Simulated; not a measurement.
A set of 12 reactions (redistribution), with CCSD(T)/CBS values in kJ/mol:

```json
{"reaction": "`N[Si]1([AlH2])CO1` + `OCBF` → `OC[BH][AlH2]` + `N[Si]1(F)CO1`", "ΔE": "34.2"}
{"reaction": "`NB(Cl)Br` + `CB(N)F` → `CB(N)Br` + `NB(F)Cl`", "ΔE": "-7.0"}
{"reaction": "`O=C([SiH3])[SiH](O)Cl` + `CS[SiH](O)O` → `O[SiH](O)S[SiH](O)Cl` + `CC(=O)[SiH3]`", "ΔE": "-129.5"}
{"reaction": "`[SiH3]C(Cl)[TeH]` + `B[AsH]N` → `N[AsH][TeH]` + `BC([SiH3])Cl`", "ΔE": "-95.2"}
{"reaction": "`[F][Nb]([F])(=[S])[Cl]` + `CC([SiH3])=C=N` → `[CH3][Nb]([F])(=[S])[Cl]` + `N=C=C(F)[SiH3]`", "ΔE": "253.0"}
{"reaction": "`[NH2][Al]([OH])[Br]` + `O[SiH](F)[SiH2]S` → `[NH2][Al]([OH])[SH]` + `O[SiH](F)[SiH2]Br`", "ΔE": "16.3"}
{"reaction": "`BrB(Br)Br` + `BBr` → 2 `BrBBr`", "ΔE": "-16.1"}
{"reaction": "`C=[C](S)[AlH][OH]` + `C#C[SiH3]` → `C#[C][AlH][OH]` + `C=C([SiH3])S`", "ΔE": "-14.2"}
{"reaction": "`C=CN[SiH2][AlH2]` + `P[SiH2]Cl` → `[AlH2][SiH2]P` + `C=CN[SiH2]Cl`", "ΔE": "26.3"}
{"reaction": "`OC[SiH2]O[SiH3]` + `O[SiH2]OC[SiH3]` → `O[SiH2][SiH2]O[SiH3]` + `OCOC[SiH3]`", "ΔE": "148.6"}
{"reaction": "`FB(Cl)O[SiH3]` + `COB(F)OC` → `FB(F)O[SiH3]` + `COB(Cl)OC`", "ΔE": "-10.7"}
{"reaction": "`C[O][GeH]([NH2])[Cl]` + `BC(C)(C)C` → `C[O][Ge]([CH3])([NH2])[Cl]` + `BC(C)C`", "ΔE": "-49.0"}
```

Gas-phase electronic energies from the program, PBE0-D4/def2-TZVP geometries. CCSD(T)/CBS is the MP2 limit (def2-TZVPP, def2-QZVPP) plus CCSD(T) − MP2 in def2-TZVPP, frozen cores. This one scheme is used for every species. DFT in def2-TZVPP. B3LYP here is the variant with VWN-RPA as its local correlation; programs differ in this. Elements past krypton have def2 core potentials. For As, Br, Ge, Nb, Te outer-core shells are correlated without core-valence functions, which leaves a few kJ/mol of doubt a bond. Scalar relativity is left out up to krypton. Each species was taken in one conformer, which may not be the lowest.

Question: Give the mean, mean absolute and largest difference (level minus CCSD(T)/CBS, kJ/mol) for: PBE-D4, r2SCAN-D4, ωB97M-V, PBE, r2SCAN, PBE0, B3LYP, HF/def2-TZVPP, SCS-MP2/def2-TZVPP, CCSD/def2-TZVPP, CCSD(T)/def2-TZVPP, MP2/def2-QZVPP, SCS-MP2/def2-QZVPP, HF/CBS(def2). (An estimate is asked.)

Answer: the program gave:
| level | mean | mean absolute | largest |
| --- | --- | --- | --- |
| PBE-D4 | 0.0 | 7.4 | -29.8 |
| r2SCAN-D4 | -0.1 | 5.5 | -14.6 |
| ωB97M-V | 0.2 | 2.6 | -13.4 |
| PBE | -0.7 | 7.6 | -29.9 |
| r2SCAN | -0.2 | 5.4 | -15.0 |
| PBE0 | -1.2 | 5.6 | -19.8 |
| B3LYP | -2.1 | 5.5 | -19.8 |
| HF/def2-TZVPP | -4.7 | 8.0 | -29.2 |
| SCS-MP2/def2-TZVPP | 1.2 | 2.4 | 7.9 |
| CCSD/def2-TZVPP | -0.7 | 1.6 | -5.9 |
| CCSD(T)/def2-TZVPP | 0.4 | 1.4 | -3.4 |
| MP2/def2-QZVPP | 2.1 | 3.7 | 14.7 |
| SCS-MP2/def2-QZVPP | 1.0 | 2.8 | 10.0 |
| HF/CBS(def2) | -4.5 | 8.5 | -30.2 |

The largest T1 diagnostic in the set is 0.023, for `[F][Nb]([F])(=[S])[Cl]` (customary mark 0.02).

CCSD(T)/CBS is a level of theory with its own doubt, and the functionals carry their triple-zeta basis error, so these figures describe this set and don't rank the functionals.

Wall-clock times of runs on species here (4 to 16 atoms): PBE-D4/def2-TZVPP single point (47 runs), 0.85 to 14 s each on 2 to 4 threads, plus one NVIDIA H100 GPU for 2 of the runs; r2SCAN-D4/def2-TZVPP single point (47 runs), 1.5 to 15 s each on 2 to 4 threads, plus one NVIDIA H100 GPU for 2 of the runs; wB97M-V/def2-TZVPP single point (47 runs), 3.2 to 25 s each on 2 to 4 threads, plus one NVIDIA H100 GPU for 2 of the runs; CCSD(T)/def2-QZVPP single point (3 runs), 6.5 to 42 s each on 2 threads, plus one NVIDIA H100 GPU for 2 of the runs; PBE0-D4/def2-TZVP relaxation (47 runs), 4.9 s to 3.7 min each on 2 to 4 threads, plus one NVIDIA H100 GPU for 3 of the runs; PBE0-D4/def2-TZVP vibrational analysis (35 runs), 18 s to 5.3 min each on 2 to 4 threads. They ran on various AMD EPYC, Arm Neoverse and Intel Xeon processors (where recorded). Some hosts and some GPUs were shared with other jobs. The program was a development build.
